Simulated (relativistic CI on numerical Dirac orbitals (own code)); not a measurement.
# Mc58+: sensitivity of the levels to the model

Base calculation: Dirac-Coulomb-Breit CI, KLI orbitals optimised for each configuration, model QED (radiative potential, 1s self-energy scaled to tabulated hydrogen-like ionisation energies up to Z = 110 and extrapolated), unscaled Slater integrals.

Configuration list (outside the closed core [Ar] 3d10): 4s²4p⁶4d¹⁰4f¹¹, 4s²4p⁶4d⁹4f¹², 4s²4p⁶4d⁸4f¹³, 4s²4p⁶4d¹⁰4f¹⁰5s, 4s²4p⁶4d¹⁰4f⁹5s², 4s²4p⁵4d¹⁰4f¹², 4s²4p⁶4d¹⁰4f¹⁰5p, 4s²4p⁶4d⁹4f¹⁰5s², 4s²4p⁴4d¹⁰4f¹³, 4s4p⁶4d¹⁰4f¹², 4s²4p⁵4d⁹4f¹³, 4p⁶4d¹⁰4f¹³, 4s4p⁶4d⁹4f¹³, 4s4p⁵4d¹⁰4f¹³, 4s4p⁶4d¹⁰4f¹¹5s, 4p⁶4d¹⁰4f¹²5s. Levels of other configurations are missing.

Variants: (1) QED terms removed; (2) only the first configuration. Shifts of the energy above 4s²4p⁶4d¹⁰4f¹¹ ⁴I°15/2, in cm⁻¹, for the lowest level and the first level of each name with at least 55 % of one term (blank where a level changes its place among those of its configuration and J or its character, or is not in the variant):

| Level | Base | Δ(1) | Δ(2) |
| --- | --- | --- | --- |
| 4s²4p⁶4d¹⁰4f¹¹ ⁴I°15/2 | 0 | 0 | 0 |
| 4s²4p⁶4d¹⁰4f¹¹ ²D°5/2 | 150230 | -3 | +6754 |
| 4s²4p⁶4d¹⁰4f¹¹ ⁴I°13/2 | 348662 | -1182 | -179 |
| 4s²4p⁶4d¹⁰4f¹¹ ⁴F°7/2 | 414845 | -1173 | +2905 |
| 4s²4p⁶4d¹⁰4f¹¹ ⁴G°9/2 | 447729 | -1181 | +3044 |
| 4s²4p⁶4d¹⁰4f¹¹ ²P°1/2 | 470403 | -1171 | +7119 |
| 4s²4p⁶4d¹⁰4f¹¹ ²I°13/2 | 476407 | -1178 | +1885 |
| 4s²4p⁶4d¹⁰4f¹¹ ²L°17/2 | 492389 | -1174 | -986 |
| 4s²4p⁶4d¹⁰4f¹¹ ⁴D°7/2 | 506080 | -1196 | +4646 |
| 4s²4p⁶4d¹⁰4f¹¹ ²G°7/2 | 605998 | -1174 | +5327 |
| 4s²4p⁶4d¹⁰4f¹¹ ⁴I°11/2 | 723626 | -2355 | +594 |
| 4s²4p⁶4d¹⁰4f¹¹ ²K°13/2 | 803818 | -2350 | +829 |
| 4s²4p⁶4d¹⁰4f¹¹ ²L°15/2 | 840130 | -2355 | -683 |
| 4s²4p⁶4d¹⁰4f¹¹ ⁴D°1/2 | 861915 | -2359 | +5536 |

At this charge energies of transitions that change n are usually good to better than 1 %, and those within a shell (Δn = 0) to a few per cent.

Ionisation energy from the two ground configurations alone: base 3644.47 eV.

LS names give the leading component of a level, which can be under half, so a name can repeat, a term be missing and a line seem to break the LS rules.

Cost: 3 timed runs behind this needed 0.09 to 2.9 s of wall time each, on one thread (processor not recorded).
